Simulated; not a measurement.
One change: `C[Si](N)(N)N` becomes `C[Si](C)(N)N`.

PBE0-D4/def2-TZVP geometries, multiplicity 1. Each molecule was computed in one conformer, which needn't be the lowest.

```csv
property,`C[Si](N)(N)N`
HOMO–LUMO gap (ωB97M-V/def2-TZVPP) / eV,11.30
HOMO–LUMO gap (PBE/def2-TZVPP) / eV,5.32
"ideal-gas entropy at 298 K and 1 bar (rigid rotor, harmonic PBE0-D4/def2-TZVP) / J/(mol·K)",361
LUMO energy (PBE/def2-TZVPP) / eV,0.06
HOMO energy (B3LYP/def2-TZVPP) / eV,-6.46
size of the dipole moment (B3LYP/def2-TZVPP) / D,0.79
```

(1) Give the same properties after the change, and the shifts. (An estimate is asked.)

Results:

(1) The calculation gave: 
```json
{"property": "HOMO–LUMO gap (ωB97M-V/def2-TZVPP) / eV", "`C[Si](C)(N)N`": "11.43", "shift": "0.13"}
{"property": "HOMO–LUMO gap (PBE/def2-TZVPP) / eV", "`C[Si](C)(N)N`": "5.56", "shift": "0.24"}
{"property": "ideal-gas entropy at 298 K and 1 bar (rigid rotor, harmonic PBE0-D4/def2-TZVP) / J/(mol·K)", "`C[Si](C)(N)N`": "364", "shift": "3"}
{"property": "LUMO energy (PBE/def2-TZVPP) / eV", "`C[Si](C)(N)N`": "0.07", "shift": "0.01"}
{"property": "HOMO energy (B3LYP/def2-TZVPP) / eV", "`C[Si](C)(N)N`": "-6.66", "shift": "-0.20"}
{"property": "size of the dipole moment (B3LYP/def2-TZVPP) / D", "`C[Si](C)(N)N`": "0.03", "shift": "-0.76"}
```

The zero-point energy changes by 25.7 kJ/mol with +3 modes.

B3LYP here is the variant with VWN-RPA as its local correlation; programs differ in this.

Positive LUMOs are unbound, so they and the gaps depend on the basis.

Wall times of runs on species here (14 to 15 atoms): PBE0-D4/def2-TZVPP single point (2 runs), 2.1 to 2.9 s each; B97M-V/def2-TZVPP single point (2 runs), 4.4 to 7.5 s each; wB97M-V/def2-TZVPP single point (2 runs), 7 to 10 s each; PBE0-D4/def2-TZVP relaxation (2 runs), 28 to 29 s each; PBE0-D4/def2-TZVP vibrational analysis (2 runs), 2.2 to 2.9 min each. They ran on 4 threads of Intel Xeon 6975P-C or Intel Xeon at 2.8 GHz. The hosts were shared with other jobs. The program was a development build.
